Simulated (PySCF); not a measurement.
Excitations are Tamm–Dancoff values on a coarser integration grid. The basis has no diffuse functions, so Rydberg states are missing or too high.

ClH8NaO4 (charge 0, multiplicity 1)

Computed with PySCF with PBE-D3(BJ)/def2-TZVP // PBE-D3(BJ)/def2-SVP.

HOMO: -6.40 eV
dipole moment: 3.62 D
LUMO: -1.26 eV
HOMO–LUMO gap: 5.14 eV
S1 excitation (TDA): 5.21 eV
S1 oscillator strength: 0.021
T1 excitation (TDA): 5.10 eV
S1–T1 gap (TDA): 0.11 eV
vertical ionisation energy (Delta-SCF): 9.48 eV
charge on the central atom (Mulliken): 0.48 e
charge on the central atom (meta-Löwdin): 0.78 e
total energy: -25249.25 eV
cost: very roughly 9 core-minutes

```xyz
14

Na     0.0381     0.0807    -1.1499
Cl    -0.0547    -0.1247     1.8096
O      2.1836    -0.3619    -0.3105
H      1.7197    -0.3578     0.5732
H      2.7846     0.4026    -0.2435
O      0.3973     2.1907    -0.1881
H     -0.3666     2.7961    -0.1744
H      0.3023     1.6933     0.6720
O     -2.1593     0.4099    -0.3926
H     -2.7548    -0.3581    -0.4702
H     -1.7508     0.2832     0.5091
O     -0.3802    -2.1387    -0.5122
H     -0.3376    -1.7651     0.4125
H      0.3786    -2.7501    -0.5350
```
Charge 0, spin multiplicity 1.
